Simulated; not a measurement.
Reactions of `CO[SiH](O)O`.

Gas-phase electronic energies from the program, PBE0-D4/def2-TZVP geometries. CCSD(T)/CBS is the MP2 limit (def2-TZVPP, def2-QZVPP) plus CCSD(T) − MP2 in def2-TZVPP, frozen cores. This one scheme is used for every species. Elements past krypton have def2 core potentials. For Ge, Sn outer-core shells are correlated without core-valence functions, which leaves a few kJ/mol of doubt a bond. Scalar relativity is left out up to krypton. Each species was taken in one conformer, which may not be the lowest.

```tsv
reaction	HF/CBS(def2) (eV)
`CO[SiH](O)O` + `C[SiH2][Si](F)(F)F` → `C[SiH2][SiH](O)O` + `CO[Si](F)(F)F`	0.11
`CO[SiH](O)O` + `CC#C[SiH3]` → `O[SiH](O)C#C[SiH3]` + `COC`	1.56
`CO[SiH](O)O` + `O[SiH](F)S[SiH2]Cl` → `O[SiH](O)S[SiH](O)F` + `CO[SiH2]Cl`	0.08
`CO[SiH](O)O` + `[OH][GeH2][SiH](O)Cl` → `[OH][GeH2][SiH](O)O` + `CO[SiH](O)Cl`	0.06
`CO[SiH](O)O` + `CC[O][SnH3]` → `CC[Si](O)(O)OC` + `[OH][SnH3]`	-0.67
`CO[SiH](O)O` + `C[CH2][Al]([OH])[SH]` → `CO[SiH](O)S` + `C[CH2][Al]([OH])[OH]`	0.43
`CO[SiH](O)O` + `F[SiH2][SiH2]Cl` → `CO[SiH](O)Cl` + `O[SiH2][SiH2]F`	0.19
`CO[SiH](O)O` + NH₃ → `CO[SiH](N)O` + H₂O	0.59
`CO[SiH](O)O` + `O[SiH]([SiH3])Cl` → `CO[SiH]([SiH3])Cl` + `O[SiH](O)O`	-0.03
`CO[SiH](O)O` + `N[SiH](O)Cl` → `O[SiH](O)N[SiH](O)Cl` + CH₃OH	0.51
```

Q: Give the CCSD(T)/CBS values in the same order. (An estimate is asked.)

A: the program gave: 0.16, 1.49, 0.00, 0.05, -0.85, 0.33, 0.19, 0.50, -0.05, 0.35 eV.

Largest T1 diagnostic: 0.014, for `[OH][SnH3]`.

Wall-clock times of runs on species here (3 to 17 atoms): PBE0-D4/def2-TZVPP single point (30 runs), 0.2 to 6.5 s each on 2 to 4 threads, plus one NVIDIA H100 GPU for 7 of the runs; PBE0-D4/def2-TZVP vibrational analysis (20 runs), 0.8 s to 4.8 min each on 2 to 4 threads, plus one NVIDIA H100 GPU for 2 of the runs. They ran on various AMD EPYC, Arm Neoverse and Intel Xeon processors (where recorded). Some hosts and some GPUs were shared, so the times are rough. The program was a development build.
